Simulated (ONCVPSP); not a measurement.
# Building the ONCV potential for gallium (Ga) (LDA (Perdew-Zunger), scalar-relativistic).

```
Element                 : gallium
Generator               : ONCVPSP 4.0.1
Type                    : optimised norm-conserving Vanderbilt (ONCV)
Functional              : LDA (Perdew-Zunger)
Relativity              : scalar-relativistic
Frozen core             : [Ne]
Valence charge          : 21
Reference configuration : 3s2 3p6 3d10 4s2 (charge +1)
Partial waves           : 3s+4s: rc 0.40 bohr, ncon 4, nbas 9, qcut 26.5 1/bohr, 2 projectors; 3p: rc 0.85 bohr, ncon 3, nbas 7, qcut 16.2 1/bohr, 2 projectors, debl 1.8 Ha; 3d: rc 1.00 bohr, ncon 4, nbas 9, qcut 14.4 1/bohr, 2 projectors, debl 3.4 Ha
Local potential         : polynomial inside 0.40 bohr (lpopt 5, dvloc0 2 Ha)
Core correction         : none
```

All-electron outer shells of the reference configuration (LDA (Perdew-Zunger), scalar-relativistic, ld1.x):

```csv
shell,level (eV),outermost node (bohr),outermost maximum (bohr)
2p,-1106.58,–,0.15
3s,-155.80,0.27,0.56
3p,-107.03,0.24,0.56
3d,-27.75,–,0.53
4s,-16.66,0.81,1.85
```

Question: Does the generator finish with these settings?

Answer: No. ONCVPSP 4.0.1 stopped with "optimize: ERROR ps0norm > uunorm, code will stop": the continuity conditions at rc already need more norm inside rc than the all-electron wave has, so norm conservation cannot be met. It happened in the s channel.

Time and hardware: the ONCVPSP run behind this lasted 0.26 s of wall time on one thread (processor not recorded).
